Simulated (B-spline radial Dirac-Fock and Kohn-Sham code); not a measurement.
Atomic meitnerium: differential elastic cross section for electrons at 2.44 keV

Level of theory: relativistic (Dirac) partial waves in the static field of the Dirac-Fock atom with Furness-McCarthy exchange, without polarisation or absorption potentials; a radial finite-basis atomic code.

```csv
θ (°),dσ/dΩ (Å²/sr),Sherman function
5,19.0,0.000
10,3.21,-0.004
15,0.984,-0.008
20,0.455,0.001
25,0.261,0.028
30,0.167,0.053
35,0.112,0.052
40,0.0763,0.008
45,0.0535,-0.078
50,0.0401,-0.166
55,0.0334,-0.186
60,0.0311,-0.107
65,0.0305,0.024
70,0.0294,0.153
75,0.0260,0.261
80,0.0201,0.347
85,0.0130,0.403
90,0.00693,0.320
95,0.00419,-0.282
100,0.00629,-0.632
105,0.0130,-0.423
110,0.0221,-0.247
115,0.0304,-0.135
120,0.0342,-0.057
125,0.0317,0.007
130,0.0231,0.075
135,0.0117,0.177
140,0.00244,0.459
145,0.00124,-0.696
150,0.0125,-0.268
155,0.0376,-0.150
160,0.0740,-0.095
165,0.116,-0.062
170,0.155,-0.038
175,0.182,-0.018
```

The total elastic cross section is 2.20 Å², the first transport cross section 0.371 Å² and the second, weighted with (3/2) sin²θ, 0.378 Å². The mean deflection is ⟨1 − cos θ⟩ = 0.169, and 7.0 % of the collisions scatter beyond 90°.

On this grid of angles the cross section has minima near 95°, 145°.

Values without a named source are computed, but for edge energies of neutral atoms, which are taken from tables.
